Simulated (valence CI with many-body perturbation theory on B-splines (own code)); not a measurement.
# Cn XXXI: E2, M1 decay

Computed by valence CI with perturbative core correlation (CI+MBPT): four valence electrons over a frozen Dirac-Fock core [Xe] 4f14 5d10, radial functions for each j: 8 s, 8 p, 9 d, 9 f, 6 g, 3 h, 2 i, with the one-electron correlation potential Σ1 (screened to all orders), the two-electron term Σ2, the three-electron term Σ3, Breit, model QED; selected single and double excitations, second order for the rest, scaled by the run's own slope (own B-spline code, finite nucleus).

The last digits are not significant, and no measured levels were compared; by estimate large intervals hold to a few tenths of a per cent, small ones and those within an open d or f shell to about a per cent. Core correlation moves these levels by up to 14000 cm⁻¹, and in measured spectra 5 to 20 % of such shifts remained as error; rates that hang on mixing are uncertain with them. The start configuration was taken from a lighter ion of the sequence.

Lines 1 to 50 of 120 in falling wavelength, among levels below 173740 cm⁻¹, chosen from the decays that carry over 1 % of a level's rate. Wavelengths and rates use the calculated energies. Electric multipoles are in the length gauge, E1 and E2 with the static RPA response of the core. Weak lines are less certain than strong ones. Lines between different terms over intervals too small for the method are left out, as are lines whose strength nearly cancels.

Levels are named by their leading jj configuration (3d3/2^4 stands for four electrons in 3d with j = 3/2), which in mixed levels can hold well under half, so a name can repeat and another be missing. Letters in brackets count levels of one name in rising energy.

```tsv
λ vac (Å)	Upper	Lower	Type	A (s⁻¹)	Branch %
32580	(5f5/2^3 5f7/2) J=8	(5f5/2^3 5f7/2) J=7	M1	2.53e-01	100.0
21630	(5f5/2^3 5f7/2) J=7	(5f5/2^3 5f7/2) J=6 [a]	M1	1.62e+00	100.0
8820	(5f5/2^3 5f7/2) J=3 [c]	(5f5/2^3 5f7/2) J=4 [c]	M1	2.17e+01	1.5
8017	(5f5/2^3 6s) J=5	(5f5/2^3 6s) J=4	M1	5.38e+01	4.9
6342	(5f5/2^3 5f7/2) J=2 [b]	(5f5/2^3 5f7/2) J=1 [a]	M1	1.16e+01	1.1
5500	(5f5/2^3 5f7/2) J=2 [c]	(5f5/2^3 5f7/2) J=1 [b]	M1	1.10e+02	4.0
5258	(5f5/2^3 5f7/2) J=6 [a]	(5f5/2^3 5f7/2) J=5 [a]	M1	1.72e+02	99.7
4913	(5f5/2^4) J=2	(5f5/2^4) J=4	E2	8.62e-03	100.0
4738	(5f5/2^3 5f7/2) J=5 [b]	(5f5/2^3 5f7/2) J=6 [a]	M1	2.39e+01	2.3
4643	(5f5/2^2 5f7/2^2) J=8 [b]	(5f5/2^2 5f7/2^2) J=7 [a]	M1	8.55e+01	3.7
4165	(5f5/2^2 5f7/2 6s) J=7 [a]	(5f5/2^2 5f7/2 6s) J=6 [a]	M1	4.03e+02	6.0
4014	(5f5/2^3 5f7/2) J=4 [b]	(5f5/2^3 5f7/2) J=3 [b]	M1	1.77e+02	29.6
3881	(5f5/2^3 5f7/2) J=5 [c]	(5f5/2^3 5f7/2) J=4 [b]	M1	1.69e+02	7.7
3766	(5f5/2^3 5f7/2) J=4 [c]	(5f5/2^3 5f7/2) J=5 [b]	M1	6.73e+01	3.6
3654	(5f5/2^3 5f7/2) J=5 [b]	(5f5/2^3 5f7/2) J=4 [a]	M1	1.52e+02	14.5
3651	(5f5/2^3 5f7/2) J=1 [b]	(5f5/2^3 5f7/2) J=2 [b]	M1	3.92e+01	1.0
3574	(5f5/2^3 5f7/2) J=4 [b]	(5f5/2^3 5f7/2) J=3 [a]	M1	3.75e+01	6.3
3125	(5f5/2^3 5f7/2) J=6 [b]	(5f5/2^3 5f7/2) J=5 [b]	M1	4.33e+01	2.1
2811	(5f5/2^2 5f7/2^2) J=2 [b]	(5f5/2^3 5f7/2) J=1 [b]	M1	1.25e+02	1.4
2750	(5f5/2^2 5f7/2^2) J=6 [b]	(5f5/2^2 5f7/2^2) J=6 [a]	M1	1.44e+02	2.8
2737	(5f5/2^3 5f7/2) J=5 [c]	(5f5/2^3 5f7/2) J=5 [b]	M1	4.12e+01	1.9
2622	(5f5/2^3 5f7/2) J=4 [b]	(5f5/2^3 5f7/2) J=4 [a]	M1	3.90e+01	6.5
2492	(5f5/2^3 5f7/2) J=5 [b]	(5f5/2^3 5f7/2) J=5 [a]	M1	1.09e+02	10.4
2457	(5f5/2^3 5f7/2) J=4 [c]	(5f5/2^3 5f7/2) J=3 [b]	M1	8.89e+02	48.2
2401	(5f5/2^2 5f7/2^2) J=0	(5f5/2^3 5f7/2) J=1 [b]	M1	3.23e+02	6.4
2313	(5f5/2^4) J=0	(5f5/2^4) J=2	E2	1.69e+00	100.0
2194	(5f5/2^3 5f7/2) J=2 [c]	(5f5/2^3 5f7/2) J=2 [b]	M1	4.27e+02	15.5
2166	(5f5/2^3 5f7/2) J=3 [c]	(5f5/2^3 5f7/2) J=2 [b]	M1	7.99e+01	5.4
2148	(5f5/2^2 5f7/2^2) J=5 [a]	(5f5/2^3 5f7/2) J=5 [b]	M1	1.17e+03	11.2
2112	(5f5/2^2 5f7/2^2) J=4 [b]	(5f5/2^3 5f7/2) J=4 [b]	M1	4.57e+02	4.3
2077	(5f5/2^2 5f7/2^2) J=6 [a]	(5f5/2^3 5f7/2) J=6 [a]	M1	7.92e+02	7.1
2063	(5f5/2^3 5f7/2) J=6 [b]	(5f5/2^3 5f7/2) J=7	M1	5.83e+01	2.8
2002	(5f5/2^3 5f7/2) J=1 [b]	(5f5/2^4) J=0	M1	3.39e+03	87.2
2000	(5f5/2^3 5f7/2) J=1 [a]	(5f5/2^4) J=2	M1	2.64e+03	100.0
1982	(5f5/2^2 5f7/2 6s) J=2 [a]	(5f5/2^3 6s) J=2 [a]	M1	7.41e+02	2.2
1965	(5f5/2^3 5f7/2) J=4 [b]	(5f5/2^3 5f7/2) J=5 [a]	M1	3.55e+01	5.9
1947	(5f5/2^2 5f7/2 6s) J=3 [a]	(5f5/2^3 6s) J=2 [a]	M1	1.64e+03	1.6
1944	(5f5/2^3 5f7/2) J=2 [c]	(5f5/2^3 5f7/2) J=3 [b]	M1	6.04e+01	2.2
1922	(5f5/2^3 5f7/2) J=3 [c]	(5f5/2^3 5f7/2) J=3 [b]	M1	2.80e+02	18.9
1883	(5f5/2^3 5f7/2) J=6 [b]	(5f5/2^3 5f7/2) J=6 [a]	M1	2.62e+02	12.5
1864	(5f5/2^3 5f7/2) J=2 [c]	(5f5/2^3 5f7/2) J=2 [a]	M1	2.28e+02	8.3
1857	(5f5/2^2 5f7/2^2) J=7 [a]	(5f5/2^3 5f7/2) J=7	M1	2.26e+03	35.8
1855	(5f5/2^3 5f7/2) J=4 [c]	(5f5/2^3 5f7/2) J=4 [a]	M1	2.59e+02	14.1
1844	(5f5/2^3 5f7/2) J=3 [c]	(5f5/2^3 5f7/2) J=2 [a]	M1	4.58e+02	30.8
1842	(5f5/2^3 5f7/2) J=5 [a]	(5f5/2^4) J=4	M1	6.13e+03	100.0
1835	(5f5/2^3 5f7/2) J=2 [c]	(5f5/2^3 5f7/2) J=3 [a]	M1	1.64e+02	6.0
1831	(5f5/2^2 5f7/2 6s) J=6 [a]	(5f5/2^3 6s) J=5	M1	6.09e+03	94.9
1797	(5f5/2^2 5f7/2 6s) J=2 [a]	(5f5/2^3 6s) J=1	M1	2.00e+03	6.1
1775	(5f5/2^2 5f7/2^2) J=8 [a]	(5f5/2^3 5f7/2) J=8	M1	3.63e+03	67.2
1761	(5f5/2^2 5f7/2^2) J=3 [a]	(5f5/2^3 5f7/2) J=2 [b]	M1	5.41e+02	5.0
```

The calculation behind this took 6.7 min of wall time on one thread of Intel Xeon at 2.3 GHz. The host was shared, so the time is rough.
